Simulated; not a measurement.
Harmonic frequencies (cm⁻¹) at PBE0-D4/def2-TZVP from the program: 248, 341, 498, 541, 635, 682, 685, 775, 783, 878, 890, 924, 965, 1008, 1144, 1297, 1342, 1567, 1631, 2223, 2226, 3146, 3188, 3241.

Task: Which molecule is it?
A. `C1=C[SiH2]C=N1`
B. `[AlH2][CH]1O[SiH2]1`
C. `[SiH3]/C=C1C=N\1`
D. `OC1N=C1[SiH3]`

Result: A.

Wall times of runs on species here: PBE0-D4/def2-TZVP vibrational analysis (4 runs), 2.5 to 4.4 min each. They ran on 2 to 4 threads of Arm Neoverse N1 or Arm Neoverse V1. Shared hosts; development build.
